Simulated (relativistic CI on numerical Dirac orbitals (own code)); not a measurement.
# Energy levels of Ac³²⁺

Method of calculation: Dirac-Coulomb-Breit CI, separate exchange-only KLI orbitals for each configuration, QED by a radiative potential, unscaled Slater integrals (own radial code, finite nucleus).

CI space (outside the closed core [Ar] 3d10): 4s2.4p6.4d10.4f11, 4s2.4p6.4d10.4f10.5s, 4s2.4p6.4d9.4f12, 4s2.4p6.4d10.4f9.5s2, 4s2.4p6.4d10.4f10.5p, 4s2.4p6.4d8.4f13, 4s2.4p5.4d10.4f12, 4s2.4p6.4d10.4f10.5d, 4s.4p6.4d10.4f12, 4s2.4p4.4d10.4f13, 4s2.4p5.4d9.4f13, 4p6.4d10.4f13, 4s.4p6.4d9.4f13, 4s.4p6.4d10.4f11.5s, 4s.4p5.4d10.4f13, 4s.4p6.4d10.4f11.6s. Levels of other configurations are missing.

| No. | Configuration | Term | J | E (eV) | % | Next component (%) | Lifetime (s) |
| --- | --- | --- | --- | --- | --- | --- | --- |
| 41 | 4s2.4p6.4d10.4f11 | 2F° | 7/2 | 46.153 | 89 | 9 2G° | 4.71e-05 |
| 42 | 4f10(5I).5s | 6I | 17/2 | 166.753 | 69 | 26 4K | 4.33e-05 |
| 43 | 4f10(5I).5s | 4I | 15/2 | 169.151 | 43 | 21 6I | 2.31e-06 |
| 44 | 4f10(3G).5s | 4G | 11/2 | 172.976 | 45 | 28 6F | 7.28e-07 |
| 45 | 4f10(3G).5s | 2G | 9/2 | 174.465 | 27 | 18 4G | 9.48e-07 |
| 46 | 4f10(3P).5s | 4P | 5/2 | 174.467 | 27 | 24 4D | 8.82e-07 |
| 47 | 4f10(3H).5s | 4H | 13/2 | 175.105 | 36 | 35 6I | 7.65e-06 |
| 48 | 4f10(1D).5s | 2D | 3/2 | 175.255 | 32 | 19 4D | 4.41e-07 |
| 49 | 4f10(5I).5s | 6I | 15/2 | 175.683 | 64 | 20 4I | 6.99e-06 |
| 50 | 4f10(5I).5s | 6I | 11/2 | 176.688 | 24 | 23 2H | 1.44e-06 |
| 51 | 4f10(5I).5s | 4I | 13/2 | 177.248 | 43 | 21 6I | 7.56e-06 |
| 52 | 4f10(3F).5s | 4F | 9/2 | 177.338 | 45 | 34 6F | 1.39e-06 |
| 53 | 4f10(3H).5s | 4H | 7/2 | 178.454 | 20 | 17 4F | 1.16e-06 |
| 54 | 4f10(3F).5s | 4F | 9/2 | 178.667 | 33 | 23 2G | 7.22e-07 |
| 55 | 4f10(3F).5s | 2F | 7/2 | 179.232 | 22 | 21 4F | 6.42e-07 |
| 56 | 4f10(3K).5s | 4K | 17/2 | 179.460 | 31 | 25 6I | 1.13e-05 |
| 57 | 4f10(5I).5s | 4I | 15/2 | 180.720 | 27 | 25 2L | 1.61e-06 |
| 58 | 4f10(5S).5s | 6S | 5/2 | 180.777 | 38 | 14 4P | 1.93e-06 |
| 59 | 4f10(5F).5s | 6F | 11/2 | 180.788 | 39 | 15 2H | 3.93e-06 |
| 60 | 4f10(5G).5s | 6G | 13/2 | 181.249 | 49 | 22 4I | 1.37e-05 |
| 61 | 4f10(5I).5s | 6I | 9/2 | 181.531 | 30 | 21 4F | 2.35e-06 |
| 62 | 4f10(5F).5s | 6F | 7/2 | 181.827 | 30 | 17 4G | 9.10e-07 |
| 63 | 4f10(3G).5s | 4G | 9/2 | 182.035 | 22 | 17 6F | 9.08e-07 |
| 64 | 4f10(1D).5s | 2D | 3/2 | 182.200 | 22 | 17 4D | 6.69e-07 |
| 65 | 4f10(3D).5s | 4D | 1/2 | 182.509 | 49 | 39 6F | 6.20e-07 |
| 66 | 4f10(3L).5s | 4L | 19/2 | 182.758 | 82 | 16 4M | 1.45e-05 |
| 67 | 4f10(5G).5s | 6G | 11/2 | 182.906 | 45 | 23 4I | 3.38e-06 |
| 68 | 4f10(5F).5s | 4F | 7/2 | 183.154 | 36 | 19 4D | 1.42e-06 |
| 69 | 4f10(5G).5s | 4G | 11/2 | 183.601 | 42 | 21 6I | 3.92e-06 |
| 70 | 4f10(3F).5s | 4F | 5/2 | 183.716 | 46 | 25 2D | 1.27e-06 |

Energies count from the lowest computed level; ° marks odd parity; lifetimes are radiative, by E1, M1, E2, M2 decay to levels of this space only. Percentages are summed over parent terms; the parents shown are those of the largest component, closed shells are left out there.

The mean weight of the leading LS term, summed over parents, in these 30 levels is 40 %, and that of the leading jj configuration (from the same eigenvectors) 80 %, so jj coupling describes them better and the LS labels are nominal.

At this charge energies of transitions that change n are usually good to better than 1 %, and those within a shell (Δn = 0) to a few per cent. Terms inside the open d or f shell come out 10 to 20 % too wide with unscaled integrals.

LS names give the leading component of a level, which can be under half, so a name can repeat, a term be missing and a line seem to break the LS rules.

Timing: the run behind this took 2.5 s of wall time on one thread (processor not recorded).
